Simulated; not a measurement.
The bismuth ion Bi30+, configuration [Kr] 4d9.5 4f7 5d0.5 (fractional occupations, a model configuration). All-electron calculation, scalar-relativistic Kohn-Sham, LDA (Slater exchange, Perdew-Wang correlation), spin-polarised, spherical densities, finite nucleus; open shells are filled with parallel spins first (spin-orbit coupling, left out, can overturn this in heavy ions); Fermi nuclear charge, rms radius 5.5211 fm. Program: a radial shooting solver on a logarithmic mesh with Libxc functionals.

Radial electron density D(r) = 4 pi r^2 rho(r):

```
   r/bohr * D(r) (the largest magnitude, 157, reaches the edge; | marks zero)
 0.001029 |    *
  0.00117 |     *
 0.001329 |      *
 0.001523 |       *
 0.001731 |         *
 0.001983 |           *
 0.002254 |             *
 0.002582 |               *
 0.002935 |                 *
 0.003336 |                    *
 0.003821 |                       *
 0.004343 |                          *
 0.004976 |                             *
 0.005656 |                                *
 0.006428 |                                   *
 0.007364 |                                     *
  0.00837 |                                       *
 0.009589 |                                        *
   0.0109 |                                        *
  0.01239 |                                       *
  0.01419 |                                      *
  0.01613 |                                    *
  0.01848 |                                   *
    0.021 |                                   *
  0.02406 |                                    *
  0.02735 |                                       *
  0.03108 |                                           *
  0.03561 |                                               *
  0.04047 |                                                    *
  0.04637 |                                                      *
   0.0527 |                                                      *
   0.0599 |                                                   *
  0.06862 |                                               *
  0.07799 |                                           *
  0.08936 |                                          *
   0.1016 |                                            *
   0.1164 |                                                *
   0.1322 |                                                  *
   0.1503 |                                                 *
   0.1722 |                                          *
   0.1957 |                                  *
   0.2242 |                           *
   0.2548 |                         *
   0.2896 |                           *
   0.3318 |                             *
   0.3771 |                            *
   0.4321 |                      *
   0.4911 |               *
   0.5582 |        *
   0.6395 |    *
   0.7268 | *
   0.8327 |*
   0.9464 *
    1.084 *
    1.232 *
    1.401 *
    1.605 *
    1.824 *
```

D(r) has 4 maxima, at r = 0.0104, 0.0490, 0.134, 0.340 bohr, and minima at 0.0203, 0.0872, 0.253 bohr, inside which lie 1.88, 11.02, 30.00 electrons.

Cost: the run behind this took 0.29 s of wall time on one thread (processor not recorded).
